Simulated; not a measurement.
Input (CCSD(T)/6-31G*):

Input:
```yaml
crystal:
  periodic: [false, false, false]
  atoms:
    - {symbol: C, position_ang: [-1.99206114, 0.93668498, 0.71334976]}
    - {symbol: C, position_ang: [-0.83653982, -0.05566899, 0.57819084]}
    - {symbol: C, position_ang: [-1.31741275, -1.35957021, -0.06153589]}
    - {symbol: C, position_ang: [0.32092891, 0.57787584, -0.20120963]}
    - {symbol: C, position_ang: [1.59289906, -0.26962651, -0.22321292]}
    - {symbol: O, position_ang: [2.64970401, 0.28953086, -0.87448419]}
    - {symbol: H, position_ang: [-2.38975328, 1.20240596, -0.26982499]}
    - {symbol: H, position_ang: [-1.66916309, 1.85783580, 1.20224912]}
    - {symbol: H, position_ang: [-2.80960891, 0.51215286, 1.29931198]}
    - {symbol: H, position_ang: [-0.47417768, -0.28715970, 1.58753069]}
    - {symbol: H, position_ang: [-2.15661871, -1.77997087, 0.49577606]}
    - {symbol: H, position_ang: [-1.65353036, -1.18390456, -1.08728609]}
    - {symbol: H, position_ang: [-0.53461159, -2.11959949, -0.09194229]}
    - {symbol: H, position_ang: [0.01285001, 0.77973921, -1.23146489]}
    - {symbol: H, position_ang: [0.57441615, 1.54270908, 0.24641510]}
    - {symbol: H, position_ang: [1.88085105, -0.60408593, 0.78977277]}
    - {symbol: H, position_ang: [1.41482886, -1.21454001, -0.77815692]}
basis:
  gaussian:
    orbitals: 6-31G*
magnetization: {spin_polarized: true, initial_magnetization: 1}
correlation: {method: ccsd_t, electrons: outside_noble_gas}
```

Output:

```
Functional definition: HF
integrals: 0.31 GiB planned
1199 factors; integrals over basis functions are off by at most 9.4e-4 eV
0.46 GiB of device memory are held for the factors and their scratch space
mean field: 0.50 GiB planned
mean field evaluation 1: about -7355.8715 eV, gradient 2.9e1 eV
mean field evaluation 2: about -7355.8708 eV, gradient 2.9e1 eV
mean field evaluation 4: about -7361.8445 eV, gradient 5.0e0 eV
mean field evaluation 8: about -7362.3719 eV, gradient 1.1e-1 eV
mean field evaluation 16: about -7355.8681 eV, gradient 2.9e1 eV
mean field evaluation 32: about -7362.3720 eV, gradient 2.0e-2 eV
mean field evaluation 64: about -7362.1377 eV, gradient 1.7e0 eV
mean field -7362.37238756 eV, -270.5621948477 hartree, gradient 4.9e-6 eV, S^2 0.758206; 5 other end points of the search recorded, 0 dependent functions left out
determinant -7362.37238756 eV, -270.5621948477 hartree, with singles and doubles -7385.97081820 eV, -271.4294211779 hartree
determinant -7362.19846872 eV, -270.5558034481 hartree, with singles and doubles -7385.76007074 eV, -271.4216763519 hartree
determinant -7362.37238756 eV, -270.5621948477 hartree, with singles and doubles -7385.97119788 eV, -271.4294351311 hartree
determinant -7362.19846872 eV, -270.5558034481 hartree, with singles and doubles -7385.76040603 eV, -271.4216886735 hartree
6 core orbitals not correlated
reference -7362.37238756 eV, -270.5621948477 hartree; 19, 18 occupied and 87, 88 virtual orbitals, 1199 factors
second order -21.55003479 eV of doubles, -0.00000000 eV of singles
coupled cluster: 2.45 GiB planned
cycle   1  -23.59881017 eV  change    1.5e-7 eV  update   4.8e-6
perturbative correction -0.66446708 eV, -0.0244187147 hartree
Total energy: -7386.63566481 eV, -271.4538538403 hartree
```

It need not be the lowest isomer of its formula.
